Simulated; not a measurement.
Species: germanium atom, Ge, charge 0, multiplicity 3.

Parts of the frozen-core correlation energy in cc-pVDZ (unnamed code hartree). Frozen orbitals: 14; correlated occupied orbitals by spin: 3 and 1; virtual: 10 and 12.

```
term                             value
-------------------------  -----------
reference (HF)             -2075.29166
MP2 opposite-spin                  [?]
MP2 same-spin                 -0.00679
CCSD correlation              -0.05629
(T)                           -0.00071
CCSDT minus CCSD(T)                [?]
CCSDT(Q) minus CCSD(T)        -0.00029
T1 diagnostic                    0.008
largest doubles amplitude          [?]
<S^2> of the reference           2.009
```

Question: Fill in the missing entries.

Answer: 
- MP2 opposite-spin, value: -0.03338
- CCSDT minus CCSD(T), value: -0.00027
- largest doubles amplitude, value: 0.098
